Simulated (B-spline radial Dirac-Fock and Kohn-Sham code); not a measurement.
**Internal conversion coefficients of Es at 1000 keV**

Z = 99 (einsteinium), transition energy 1000 keV. Calculated with a B-spline atomic structure program, using a Dirac-Hartree-Slater potential of the neutral atom with a Latter tail (no hole, which puts coefficients of high multipoles low close above an edge), finite nucleus with surface currents. Subshells that would emit electrons below 1 keV are left out.

```csv
subshell,electron energy (keV),E2,E5,M2,M3,M5
K,860.90,0.0118,0.0884,0.117,0.190,0.470
L1,973.18,0.00217,0.0319,0.0245,0.0465,0.162
L2,973.99,0.00120,0.0526,0.00443,0.0110,0.0576
L3,979.59,0.000164,0.00434,0.000324,0.00244,0.0389
M1,993.05,0.000531,0.00872,0.00607,0.0119,0.0436
M2,993.43,0.000330,0.0153,0.00123,0.00311,0.0168
M3,994.75,4.82e-05,0.00134,9.71e-05,0.000753,0.0126
M4,995.37,6.45e-07,0.000137,1.62e-06,1.44e-05,0.000343
M5,995.63,3.45e-07,2.14e-05,2.65e-07,1.15e-06,0.000103
total,,0.0165,0.212,0.157,0.272,0.830
```

Task: For a pure M3 transition, what fraction of decays emits a photon?

Result: 1/(1 + α) = 0.786 with the total α = 0.272; the total includes the outer subshells that are not listed.
